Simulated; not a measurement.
Total energies of In(SeMe2)Cl3 (C2H6Cl3InSe) from the program at PBE-D4/def2-TZVPD, gas phase (1 Eh = 27.2114 eV = 2625.5 kJ/mol). The reference geometry is relaxed at B3LYP-D4/def2-SVP.

| state | geometry | energy (Eh) |
| --- | --- | --- |
| charge 0 singlet | reference | -4051.35071 |
| charge -1 doublet | reference | -4051.38447 |
| free In atom (doublet) | – | -190.11743 |
| free Se atom (triplet) | – | -2401.12538 |
| free C atom (triplet) | – | -37.79605 |
| free H atom (doublet) | – | -0.49962 |
| free Cl atom (doublet) | – | -459.95933 |

In the def2 sets In takes a core potential; there is no spin–orbit coupling.

Task: Work out the vertical electron affinity, to the doublet.

Result: E(charge 0 singlet) − E(charge -1 doublet) = -4051.35071 − (-4051.38447) = 0.03376 Eh = 0.92 eV.

Task: What is the binding energy per atom against free atoms?

Result: Atoms: 1 × (-190.11743) + 1 × (-2401.12538) + 2 × (-37.79605) + 6 × (-0.49962) + 3 × (-459.95933) = -4049.71062 Eh. Binding: -4049.71062 − (-4051.35071) = 1.64009 Eh = 44.63 eV, or 3.43 eV for each of 13 atoms (no zero-point energy, no counterpoise term).

At PBE-D4/def2-TZVPD the highest occupied level of the charge -1 doublet lies above zero (up to 1.02 eV). By energy differences its removal costs 0.92 eV (vertical, to the charge 0 singlet, at PBE-D4/def2-TZVPD); a positive level beside a positive removal energy at the same level points to self-interaction error.

Of two timed runs behind this (PBE-D4/def2-TZVPD single point; inputs of 13 atoms), the shorter needed 5 s of wall time and the longer 11 s, on one NVIDIA H100 GPU, with 2 threads of AMD EPYC 7R13. Launch command: `dft run in.yaml --threads 2 --pin off --events-out ev --progress --plain --max-ram 32768MiB --backend cuda --devices 0, --max-vram 18GiB`. The hosts and some GPUs were shared with other jobs. The program was a development build.
